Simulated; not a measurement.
Polarisability of neutral mendelevium, [Rn] 5f13 7s2, at imaginary frequency. Calculated with a radial shooting solver on a logarithmic mesh with Libxc functionals: scalar-relativistic Kohn-Sham, LB94 model potential, spin-polarised, spherical densities, finite nucleus; open shells are filled with parallel spins first (spin-orbit coupling, left out, can overturn this in heavy ions); Fermi nuclear charge, rms radius 5.89 fm (estimated from 0.836 A^(1/3) + 0.57 fm). Response by self-consistent Sternheimer equations with the Hartree and adiabatic LDA kernel, the relativistic mass of each level held fixed and spin-orbit coupling left out.

w (hartree),alpha1(iw) (bohr^3)
0.00266,76.07
0.0143,75.63
0.0360,73.26
0.0697,66.61
0.118,54.58
0.186,39.83
0.280,26.75
0.413,17.39
0.605,11.34
0.892,7.462
1.35,4.807
2.12,2.864
3.59,1.465
6.94,0.5644
17.5,0.1252

Static values: alpha1 = 76.09 bohr^3 (11.27 angstrom^3; uncoupled 131.9). C6 = 918.1, triple-dipole C9 = 48410 atomic units. One-pole (London) frequency 4 C6 / (3 alpha1^2) = 0.211 hartree, against 0.281 for minus the highest occupied eigenvalue. Recommended static value: 109 bohr^3 (Schwerdtfeger and Nagle, 2023 table).

Run time: the run behind this took 2 s (wall time) on one thread (processor not recorded).
